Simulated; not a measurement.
Computed with an electronic-structure code on PBE0-D4/def2-TZVP structures; ΔE is electronic, products minus reactants. CCSD(T)/CBS is the MP2 limit (def2-TZVPP, def2-QZVPP) plus CCSD(T) − MP2 in def2-TZVPP, frozen cores. This one scheme is used for every species. DFT in def2-TZVPP. Elements past krypton have def2 core potentials. For Se, Te outer-core shells are correlated without core-valence functions, which leaves a few kJ/mol of doubt a bond. Scalar relativity is left out up to krypton. One conformer a species, not always the lowest.

Consider the formal exchange of groups at a Te–B bond: `OB[TeH]` + `CC[SeH]` → `CC([SeH])[TeH]` + `BO`.

`OB[TeH]`:

Cartesian coordinates in Å:
```
O 0.859 1.204 -0.641
B -0.124 0.347 -0.303
Te 0.165 -1.321 1.054
H 1.719 1.044 -0.246
H -1.206 0.517 -0.775
H -1.414 -1.791 0.910
```

`CC[SeH]`:

Cartesian coordinates in Å:
```
C -0.154 0.222 -0.945
C 0.360 -0.534 0.259
Se 0.487 0.550 1.885
H -0.163 -0.425 -1.827
H 0.471 1.090 -1.161
H -1.174 0.578 -0.782
H 1.382 -0.885 0.104
H -0.253 -1.406 0.488
H -0.956 0.810 1.979
```

`CC([SeH])[TeH]`:

```xyz
10

C    -0.345   -0.990   -0.050
C    -0.333    0.519    0.005
Se    0.972    1.333   -1.203
Te    0.057    1.293    1.978
H     0.634   -1.401    0.204
H    -1.082   -1.396    0.648
H    -0.600   -1.332   -1.058
H    -1.313    0.935   -0.231
H     0.534    0.592   -2.403
H     1.476    0.446    2.109
```

`BO`:

Z-matrix (Å, degrees):
```
B
O 1 1.348
H 1 1.196 2 116.8
H 1 1.202 2 120.7 3 -180.0
H 2 0.961 1 113.5 3 180.0
```

CCSD(T)/CBS gives +19.8 kcal/mol.

(1) Another level gave +22.8 kcal/mol. Which?
A. PBE0-D4/def2-TZVPP
B. r2SCAN0/def2-TZVPP
C. SCS-MP2/def2-TZVPP
D. ωB97X-V/def2-TZVPP

Largest T1 diagnostic among the species: 0.014.

## Answers

(1) A. PBE0-D4 22.8, ωB97X-V 21.5, r2SCAN0 24.2, SCS-MP2/def2-TZVPP 19.2 kcal/mol.

At CCSD(T), def2-SVP lies +2.7 kcal/mol from the extrapolated value and def2-TZVPP +0.9 kcal/mol. In def2-TZVPP, CCSD(T) changes the Hartree–Fock value by −3.5 kcal/mol (the triples alone add −0.6 kcal/mol) and MP2 changes it by −4.9 kcal/mol.

CCSD(T)/CBS has its own doubt, a few kJ/mol and more with outer-core shells, so smaller differences from it don't rank the levels.

Wall-clock times of runs on species here (5 to 10 atoms): PBE0-D4/def2-TZVPP single point (4 runs), 0.65 to 8.5 s each on 2 to 4 threads; CCSD(T)/def2-SVP single point (4 runs), 0.3 to 15 s each on 2 to 4 threads; MP2/def2-QZVPP single point (3 runs), 30 to 33 s each on 2 to 4 threads; CCSD(T)/def2-QZVPP single point, 37 s on 2 threads; CCSD(T)/def2-TZVPP single point (4 runs), 2.5 s to 5.9 min each on 2 to 4 threads; PBE0-D4/def2-TZVP vibrational analysis (4 runs), 13 s to 4.3 min each on 2 to 4 threads. They ran on AMD EPYC 7R43 or Intel Xeon at 2.5 GHz (where recorded). Some hosts were shared, so the times are rough. The program was a development build.
